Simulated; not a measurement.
All-electron atom: the astatine ion At1.5+ in [Hg] 6p(up 2.75, down 0.75) (fractional occupations, a model configuration).

Method: scalar-relativistic Kohn-Sham, PBE, spin-polarised, spherical densities, finite nucleus; Fermi nuclear charge, rms radius 5.5391 fm; computed with a radial shooting solver on a logarithmic mesh with Libxc functionals.

Energy parts (hartree):
part                       energy
total                 -22859.2746
kinetic                26096.6522
electron-nucleus      -57220.4503
Hartree                 8675.1496
exchange-correlation    -410.6260

Orbitals (lengths in bohr, moments of r in powers of bohr):
orbital,occ.,eigenvalue (hartree),<r>,<1/r>,<r^4>,<r^2>
1s up,1,-3523.201,0.01529,107.2,2.954e-07,0.0003253
1s down,1,-3523.199,0.01529,107.2,2.954e-07,0.0003253
2s up,1,-639.2063,0.06431,25.21,0.00004198,0.004911
2s down,1,-639.2057,0.06431,25.21,0.00004198,0.004911
2p up,3,-543.9611,0.05883,21.86,0.00003569,0.004236
2p down,3,-543.9600,0.05883,21.86,0.00003569,0.004236
3s up,1,-156.3529,0.1659,9.337,0.001496,0.03151
3s down,1,-156.3520,0.1659,9.337,0.001496,0.03151
3p up,3,-129.3155,0.1685,8.373,0.001698,0.03294
3p down,3,-129.3145,0.1685,8.373,0.001698,0.03294
3d up,5,-102.9369,0.1528,7.833,0.001304,0.02731
3d down,5,-102.9359,0.1528,7.833,0.001304,0.02731
4s up,1,-37.21552,0.3633,4.040,0.03184,0.1489
4s down,1,-37.21399,0.3633,4.040,0.03184,0.1489
4p up,3,-28.35648,0.3884,3.612,0.04308,0.1713
4p down,3,-28.35485,0.3884,3.612,0.04308,0.1713
4d up,5,-18.47320,0.4064,3.255,0.05654,0.1903
4d down,5,-18.47137,0.4064,3.255,0.05653,0.1903
4f up,7,-7.66134,0.4177,2.883,0.08087,0.2071
4f down,7,-7.65929,0.4177,2.883,0.08083,0.2071
5s up,1,-7.36038,0.7888,1.741,0.6896,0.6961
5s down,1,-7.35596,0.7888,1.741,0.6891,0.6961
5p up,3,-4.80582,0.8950,1.498,1.188,0.9012
5p down,3,-4.80147,0.8945,1.499,1.182,0.8999
5d up,5,-1.96863,1.122,1.170,3.368,1.445
5d down,5,-1.95868,1.116,1.175,3.267,1.428
6s up,1,-1.21203,1.909,0.6745,24.45,4.082
6s down,1,-1.16458,1.897,0.6815,24.10,4.037
6p up,2.75,-0.70985,2.403,0.5263,63.97,6.501
6p down,0.75,-0.65568,2.421,0.5246,67.72,6.631

The highest occupied level is 6p down at -17.842 eV. The electron density at the nucleus is 3.807e+06 e/bohr^3 (large components only). The spin density at the nucleus is -14.99 e/bohr^3 (1s -1.04, 2s 0.35, 3s 0.36, 4s 0.18, 5s 0.91, 6s -15.76). Summed over all electrons, <r^2> = 58.83 bohr^2, which gives a Langevin (diamagnetic) susceptibility term of -46.6 x 10^-6 cm^3/mol. Spin moment in Bohr magnetons: 2.

The calculation behind this needed 0.39 s (wall time) on one thread (processor not recorded).
